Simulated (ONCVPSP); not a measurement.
Building the ONCV potential for neptunium (Np) (PBE, fully relativistic).

```json
{
 "Element": "Np (Z = 93)",
 "Generator": "ONCVPSP 4.0.1",
 "Type": "optimised norm-conserving Vanderbilt (ONCV)",
 "Functional": "PBE",
 "Relativity": "fully relativistic",
 "Frozen core": "[Xe] 4f14 5d10",
 "Valence charge": "15",
 "Reference configuration": "5f4 6s2 6p6 (charge +3)",
 "Partial waves": "6s: rc 1.45 bohr, ncon 3, nbas 7, qcut 4.4 1/bohr, 1 projector; 6p: rc 1.95 bohr, ncon 4, nbas 8, qcut 4.9 1/bohr, 3 projectors, debl 1.4 Ha; d scattering state at 0.02 Ha: rc 1.70 bohr, ncon 4, nbas 7, qcut 5.3 1/bohr, 2 projectors, debl 3.9 Ha; 5f: rc 1.60 bohr, ncon 3, nbas 8, qcut 13 1/bohr, 3 projectors, debl 2.8 Ha",
 "Local potential": "polynomial inside 0.90 bohr (lpopt 3, dvloc0 0 Ha)",
 "Core correction": "Teter function, fcfact 4.5, rcfact 1.5"
}
```

Open shells are filled in proportion to 2j + 1.

In the p channel the program set the typed energies aside and used -1.622, 0.250, 1.650 Ha (j = l + 1/2; the other j can differ). In the d channel the program set the typed energies aside and used 0.050, 3.950 Ha (j = l + 1/2; the other j can differ).

All-electron outer shells of the reference configuration (PBE, scalar-relativistic, ld1.x):

| shell | level (eV) | outermost node (bohr) | outermost maximum (bohr) |
| --- | --- | --- | --- |
| 6p | -46.65 | 0.87 | 1.58 |
| 5f | -27.07 | 0.43 | 1.02 |

Task: Estimate the cutoffs (Ha) at which the residual kinetic energy of the hardest occupied pseudo-wave falls to 1 and 0.1 mHa per electron.

Result: 58 Ha and 93 Ha.

Task: What does a ghost test show?

Result: Ghosts flagged at negative energy: s at -449.5 eV, p3/2 at -59.7 eV; GHOST(+) flagged for p1/2 at 24.4 eV, d5/2 at 58.5 eV, d3/2 at 62.2 eV. A true bound ghost makes a file unfit for plane-wave use.

Its largest configuration-test error is +44 meV (5f4 6s2 6p6 6d1). 3 of 4 tests not solved or not reliable.

Time and hardware: the ONCVPSP run behind this took 17 s of wall time on one thread (processor not recorded).
